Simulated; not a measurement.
A nudged elastic band was laid between two geometries of AlH7N2O (11 atoms, charge 0, multiplicity 1).

These are results of RKS B3LYP-D4/6-31G* in the program, not measurements.

| Quantity | Value |
| --- | --- |
| movable images | 9 |
| climbing image | yes |
| spring | 5.0 eV/Å² |
| optimiser | quadratic models (default) |
| start path | through a guess of the saddle point |
| force threshold | 0.03 eV/Å |
| iteration limit | 60 |
| end points | relaxed |

Initial state:

```xyz
11
Properties=species:S:1:pos:R:3
Al 0.158 -0.239 0.171
N 0.197 -0.138 2.035
H -0.619 0.255 2.497
H 1.015 0.250 2.497
N 1.604 0.342 -0.715
H 2.523 0.472 -0.312
H 1.672 0.351 -1.726
H -1.270 -0.153 -0.532
O 0.227 -2.250 0.566
H -0.613 -2.696 0.364
H 0.185 -1.938 1.524
```

Final state:

```xyz
11
Properties=species:S:1:pos:R:3
Al 0.065 -0.606 0.053
N 0.154 -0.221 2.070
H -0.677 0.247 2.430
H 0.969 0.357 2.276
N 1.575 0.165 -0.594
H 2.463 -0.317 -0.680
H 1.516 0.874 -1.316
H -1.283 0.142 -0.389
O 0.058 -2.331 0.368
H -0.013 -2.930 -0.385
H 0.252 -1.122 2.539
```

Which bonds break or form, and what moves?

Bonds broken: O9–H11. Bonds formed: N2–H11.

What energy profile does the band end with?

The forces met the threshold. The highest image is number 2 of 0 to 10, 1.4 kcal/mol above the first end and 24.0 kcal/mol above the last; the last end lies 22.6 kcal/mol below the first. A vibrational analysis at the climbing image gives one clearly imaginary mode, 766i cm⁻¹: a first-order saddle point. The orbitals stay closed-shell, which can raise the energy where a bond breaks towards radicals; this wasn't checked here.

```
image  path coordinate (Å)  energy (kcal/mol)  O9–H11 (Å)  N2–H11 (Å)
    0                 0.00                0.0        1.01        1.87
    1                 0.29                0.2        1.03        1.73
    2                 0.58                1.4        1.14        1.44
    3                 0.86               -4.6        1.42        1.18
    4                 1.13              -13.7        1.73        1.05
    5                 1.41              -17.2        1.99        1.03
    6                 1.69              -19.2        2.15        1.02
    7                 1.96              -20.6        2.25        1.02
    8                 2.24              -21.7        2.34        1.02
    9                 2.51              -22.4        2.42        1.02
   10                 2.79              -22.6        2.49        1.02
```

What is the geometry of the highest image?


```xyz
11
Properties=species:S:1:pos:R:3:forces:R:3
Al 0.158 -0.298 0.093 0.00 0.01 0.00
N 0.183 -0.238 2.019 0.00 0.00 -0.01
H -0.638 0.126 2.495 0.00 0.00 0.00
H 1.005 0.106 2.511 0.00 0.00 0.00
N 1.617 0.337 -0.734 0.00 0.00 0.00
H 2.568 0.257 -0.397 0.00 0.00 0.00
H 1.627 0.538 -1.727 0.00 0.00 0.00
H -1.267 -0.050 -0.572 0.00 0.00 0.00
O 0.228 -2.183 0.621 0.00 0.01 0.00
H -0.565 -2.715 0.450 0.00 0.01 0.00
H 0.161 -1.623 1.611 0.00 -0.01 0.01
```

What are the harmonic wavenumbers there?

766i, 122, 191, 238, 301, 346, 424, 504, 520, 576, 650, 692, 729, 749, 780, 837, 867, 1549, 1613, 1623, 1901, 1918, 3516, 3565, 3604, 3652, 3780 cm⁻¹.

Run time: 4.2 min on 1 thread of AMD EPYC 9R45 96-Core Processor (Zen 5), on a shared host, peak memory 0.17 GiB.
